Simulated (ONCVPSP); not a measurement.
# PBE ONCV dataset for Te, scalar-relativistic all-electron reference.

tellurium, optimised norm-conserving Vanderbilt (ONCV), made with ONCVPSP 4.0.1 (PBE, scalar-relativistic). Core [Ar] 3d10 4s2, reference 4p6 4d10 5s2 5p3.5 (charge +0.5). Waves: 5s: rc 1.90 bohr, ncon 4, nbas 8, qcut 4.4 1/bohr, 3 projectors, debl 2 Ha; 4p+5p: rc 1.45 bohr, ncon 4, nbas 8, qcut 9.8 1/bohr, 2 projectors; 4d: rc 1.15 bohr, ncon 3, nbas 7, qcut 12.1 1/bohr, 2 projectors, debl 1.5 Ha; f scattering state at 0.45 Ha: rc 1.55 bohr, ncon 4, nbas 8, qcut 6.5 1/bohr, 2 projectors, debl 3.4 Ha. Local part: polynomial inside 1.15 bohr (lpopt 5, dvloc0 0 Ha). Core correction: Teter function fitted to the true core (icmod 2), fcfact 0.4.

All-electron outer shells of the reference configuration (PBE, scalar-relativistic, ld1.x):

```tsv
shell	level (eV)	outermost node (bohr)	outermost maximum (bohr)
3d	-564.41	–	0.24
4s	-168.73	0.38	0.70
4p	-118.75	0.38	0.74
4d	-45.98	0.36	0.81
5s	-19.14	0.91	1.80
5p	-9.69	1.00	2.14
```

Problem. Does this generation succeed?

Solution. No. ONCVPSP 4.0.1 stopped with "ERROR pspot: first pseudo wave function has node, program will stop": the optimised pseudo-wave of the first projector has a node, so the radial equation cannot be inverted for a potential. It happened in the s channel.

The ONCVPSP run behind this lasted 0.24 s of wall time on one thread (processor not recorded).
